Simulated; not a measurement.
Fr XIII, 75 electrons, occupied as [Xe] 4f14 5d(3/2: 4, 5/2: 3). Method: Dirac Kohn-Sham, BLYP, spin-unpolarised, spherical densities, finite nucleus; Fermi nuclear charge, rms radius 5.6951 fm; computed with a radial shooting solver on a logarithmic mesh with Libxc functionals.

Normalised radial functions P(r) = r R(r) (large component), r in bohr:

```
   r/bohr * 4f5/2, o 5d5/2 (the largest magnitude, 1.63, reaches the edge; | marks zero, & curves that meet)
 0.001142                             &
 0.001717                             &
 0.002582                             &
 0.003883                             &
 0.005839                             &
 0.008781                             &
  0.01321                             &
  0.01986                             *o
  0.02986                             * o
  0.04527                             |*  o
  0.06808                             |  *  o
   0.1024                             |      &
    0.154                             | o            *
   0.2315                     o       |                        *
   0.3482                   o         |                          *
   0.5236                             |    o             *
   0.7873                             |       *          o
    1.184                             |*             o
     1.78                             *    o
    2.677                             &
```

4f5/2: eigenvalue -442.28 eV, 0 radial nodes, <r> = 0.392 bohr, 90 % of the charge inside 0.613 bohr. 5d5/2: eigenvalue -234.90 eV, 2 radial nodes at r = 0.171, 0.473 bohr, <r> = 0.963 bohr, 90 % of the charge inside 1.39 bohr.

The run behind this took 0.16 s (wall time) on one thread (processor not recorded).
